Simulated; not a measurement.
Reactions of CH₇BO₂Si, SMILES `BOCO[SiH3]`.

Isolated molecules relaxed with PBE0-D4/def2-TZVP; ΔE leaves out vibrations. CBS: MP2 limit from def2 TZ/QZ plus the TZ coupled-cluster correction, frozen cores. This one scheme is used for every species. Functionals use def2-TZVPP. Elements past krypton have def2 core potentials. For Br, Cd, Ge, Sb outer-core shells are correlated without core-valence functions, which leaves a few kJ/mol of doubt a bond. Scalar relativity is left out up to krypton. Each species was taken in one conformer, which may not be the lowest.

```csv
reaction,CCSD(T)/CBS(def2) (kcal/mol)
`BOCO[SiH3]` + `FCS` → `FCS[SiH3]` + `BOCO`,?
`BOCO[SiH3]` + H₂O → `OCO[SiH3]` + `BO`,1.9
`BOCO[SiH3]` + `[CH3][GeH]([NH2])[F]` → `B[NH][GeH]([CH3])[F]` + `OCO[SiH3]`,1.8
`BOCO[SiH3]` + `BN` → `BNB` + `OCO[SiH3]`,?
`BOCO[SiH3]` + `[SiH3][SbH2]` → `[BH2][SbH][SiH3]` + `OCO[SiH3]`,30.4
`BOCO[SiH3]` + `O[SiH2][GeH2][F]` → `BO[SiH2][GeH2][F]` + `OCO[SiH3]`,?
`BOCO[SiH3]` + NH₃ → `BOCN` + silanol,-3.3
`BOCO[SiH3]` + `[SiH3]Br` → `BOC[SiH2]Br` + silanol,-11.0
`BOCO[SiH3]` + `CO[SiH2]N` → `BN[SiH2]OC` + `OCO[SiH3]`,3.4
`BOCO[SiH3]` + `[NH2][Cd][OH]` → `[NH2][Cd][O][SiH3]` + `BOCO`,-6.2
```

(1) Fill in the missing values. (Best estimate.)

Largest T1 diagnostic: 0.016, for `[NH2][Cd][OH]`.

Answers

(1) The calculation gave: `BOCO[SiH3]` + `FCS` → `FCS[SiH3]` + `BOCO`: +7.2 kcal/mol; `BOCO[SiH3]` + `BN` → `BNB` + `OCO[SiH3]`: +10.7 kcal/mol; `BOCO[SiH3]` + `O[SiH2][GeH2][F]` → `BO[SiH2][GeH2][F]` + `OCO[SiH3]`: +3.1 kcal/mol.

Wall-clock times of runs on species here (3 to 13 atoms): PBE0-D4/def2-TZVPP single point (24 runs), 0.2 to 4.6 s each; PBE0-D4/def2-TZVP vibrational analysis (19 runs), 0.8 s to 4.8 min each. They ran on 2 to 4 threads of various AMD EPYC, Arm Neoverse and Intel Xeon processors (where recorded). Some hosts were shared, so the times are rough. The program was a development build.
